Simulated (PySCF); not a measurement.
In(Cl)2(OH)(NH3) (Cl2H4InNO), SMILES N.[OH][In]([Cl])[Cl] (of its parts, which are bonded in the computed structure), neutral, multiplicity 1.

The structure is a stationary point at B3LYP-D3(BJ)/def2-SVP. The structure was generated by enumeration; whether it is a known compound was not checked. The def2 effective core potentials stand for the cores of In; spin–orbit coupling is left out. The values are those of a single conformer.

Two levels are set side by side: TDDFT-PBE/def2-SVPD (PySCF) and TDDFT-CAM-B3LYP/def2-SVPD (PySCF). Vertical, same geometry. The lowest singlet is HOMO→LUMO 98 % with PBE and HOMO→LUMO 78 % with the other functional; states are paired by order. Differences are taken from unrounded values.

```tsv
quantity	TDDFT-CAM-B3LYP
lowest singlet excitation (eV)	5.41
lowest triplet excitation (TDA) (eV)	4.95
first bright state (f over 0.05) (eV)	5.73
its oscillator strength	0.06
```

Task: What does TDDFT-PBE give, and how far is it from TDDFT-CAM-B3LYP? (The exact figures need the calculation; the answer reports its results.)

Result: 
```csv
quantity,TDDFT-PBE,TDDFT-PBE minus TDDFT-CAM-B3LYP
lowest singlet excitation (eV),4.21,-1.20
lowest triplet excitation (TDA) (eV),3.88,-1.07
first bright state (f over 0.05) (eV),5.64,-0.08
its oscillator strength,0.07,0.01
```

A lower first singlet is the usual sign of a functional without exact exchange. Differences between two approximate levels are no errors against the true value.

Rough cost on one machine, each run with all the roots and properties that it gave: TDDFT-CAM-B3LYP against TDDFT-PBE about 7 times.
